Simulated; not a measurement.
Q: Cf3+, 95 electrons, occupied as [Rn] 5f9. Calculated with a radial shooting solver on a logarithmic mesh with Libxc functionals: Dirac Kohn-Sham, PBE, spin-unpolarised, spherical densities, point nucleus; open shells fill j = l - 1/2 first. Some entries of the table are withheld. Estimate them.

| orbital | occ. | eigenvalue (eV) | <r^2> (bohr^2) | r(max) (bohr) |
|---|---|---|---|---|
| 1s1/2 | 2 | -135482.7 | 0.0002170 | 0.007182 |
| 2s1/2 | 2 | -25950.35 | 0.003165 | 0.04389 |
| 2p1/2 | 2 | -25059.89 | 0.002151 | 0.03074 |
| 2p3/2 | 4 | -19786.58 | 0.003310 | 0.04050 |
| 3s1/2 | 2 | -6700.964 | 0.02055 | 0.1244 |
| 3p1/2 | 2 | -6298.804 | 0.01835 | 0.1147 |
| 3p3/2 | 4 | -5063.438 | 0.02440 | 0.1340 |
| 3d3/2 | 4 | -4448.265 | 0.01816 | 0.1025 |
| 3d5/2 | 6 | -4207.699 | 0.01975 | 0.1075 |
| 4s1/2 | 2 | -1789.536 | 0.09405 | 0.2760 |
| 4p1/2 | 2 | -1605.510 | 0.09314 | 0.2716 |
| 4p3/2 | 4 | -1273.256 | 0.1192 | 0.3081 |
| 4d3/2 | 4 | -987.2411 | 0.1167 | 0.2949 |
| 4d5/2 | 6 | -927.7182 | 0.1247 | 0.3050 |
| 4f5/2 | 6 | -550.9455 | (1) | (2) |
| 4f7/2 | 8 | -534.6334 | (3) | (4) |
| 5s1/2 | 2 | -429.7885 | 0.3886 | 0.5642 |
| 5p1/2 | 2 | -355.1560 | 0.4164 | 0.5771 |
| 5p3/2 | 4 | -270.7268 | 0.5334 | 0.6504 |
| 5d3/2 | 4 | -162.6174 | 0.6509 | 0.6913 |
| 5d5/2 | 6 | -150.0661 | 0.6993 | 0.7144 |
| 6s1/2 | 2 | -84.1592 | 1.858 | (5) |
| 6p1/2 | 2 | -61.8478 | 2.291 | (6) |
| 6p3/2 | 4 | -48.0062 | 3.119 | (7) |
| 5f5/2 | 6 | -33.2914 | 1.501 | 0.8584 |
| 5f7/2 | 3 | -31.5626 | 1.594 | 0.8758 |
| 6d3/2 | 0 | -23.9064 | 6.047 | 1.942 |
| 7s1/2 | 0 | -23.8709 | 10.03 | 2.777 |
| 6d5/2 | 0 | -22.8469 | 6.557 | 2.029 |
| 7p1/2 | 0 | -18.6701 | 13.22 | 3.188 |
| 7p3/2 | 0 | -16.3151 | 16.60 | 3.606 |

A: 
(1) 4f5/2 <r^2> (bohr^2): 0.1142
(2) 4f5/2 r(max) (bohr): 0.2557
(3) 4f7/2 <r^2> (bohr^2): 0.1179
(4) 4f7/2 r(max) (bohr): 0.2600
(5) 6s1/2 r(max) (bohr): 1.184
(6) 6p1/2 r(max) (bohr): 1.282
(7) 6p3/2 r(max) (bohr): 1.484

The calculation behind this took 0.27 s (wall time) on one thread (processor not recorded).
